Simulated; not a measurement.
Reactions of BH$_{6}$NSiTe (`B[Te][SiH2]N`).

Gas-phase electronic energies from the program, PBE0-D4/def2-TZVP geometries. CBS: MP2 limit from def2 TZ/QZ plus the TZ coupled-cluster correction, frozen cores. Functionals use def2-TZVPP. def2 core potentials past Kr. For Ga, Ge, In, Te outer-core shells are correlated without core-valence functions, which leaves a few kJ/mol of doubt a bond. Scalar relativity is left out up to krypton. Each species was taken in one conformer, which may not be the lowest. Close contacts that the SMILES don't draw, and that count in the energies: In···N 2.39 Å in `N[SiH2][NH][InH2]`; Cl···B 2.13 Å in `BC(C)Cl`.

| reaction | HF/CBS(def2) (kJ/mol) | ωB97M-V (kJ/mol) |
| --- | --- | --- |
| `B[Te][SiH2]N` + `C=C[NH][GeH3]` → `B[N]([GeH3])C=C` + `N[SiH2][TeH]` | -78 | -79 |
| `B[Te][SiH2]N` + `N=C[SiH3]` → `N=C[SiH2][SiH2]N` + `B[TeH]` | 59 | 52 |
| `B[Te][SiH2]N` + `O[SiH3]` → `N[SiH2]O[SiH3]` + `B[TeH]` | -97 | -70 |
| `B[Te][SiH2]N` + CH₃NH₂ → `CN[SiH2]N` + `B[TeH]` | -18 | -7 |
| `B[Te][SiH2]N` + `CCCO` → `BOCCC` + `N[SiH2][TeH]` | -100 | -87 |
| `B[Te][SiH2]N` + `[NH2][InH2]` → `N[SiH2][NH][InH2]` + `B[TeH]` | -41 | -38 |
| `B[Te][SiH2]N` + `CCCl` → `BC(C)Cl` + `N[SiH2][TeH]` | 68 | 51 |
| `B[Te][SiH2]N` + `[OH][Ga]([Cl])[O][SiH3]` → `B[O][Ga]([Cl])[O][SiH3]` + `N[SiH2][TeH]` | -88 | -68 |
| `B[Te][SiH2]N` + `CBC` → `BCBC` + `N[SiH2][TeH]` | 43 | 48 |

Task: Give the CCSD(T)/CBS values in the same order. (Estimate.)

Result: The calculation gave: -75, 54, -66, -2, -77, -41, 62, -57, 57 kJ/mol.

Largest T1 diagnostic: 0.016, for `[NH2][InH2]`.

Wall times of runs on species here (5 to 14 atoms): PBE0-D4/def2-TZVPP single point (21 runs), 1 to 9 s each on 2 to 4 threads, plus one NVIDIA H100 GPU for 2 of the runs; PBE0-D4/def2-TZVP vibrational analysis (17 runs), 22 s to 4.5 min each on 2 to 4 threads, plus one NVIDIA H100 GPU for one of the runs. They ran on various AMD EPYC and Arm Neoverse processors (where recorded). Some hosts and some GPUs were shared with other jobs. The program was a development build.
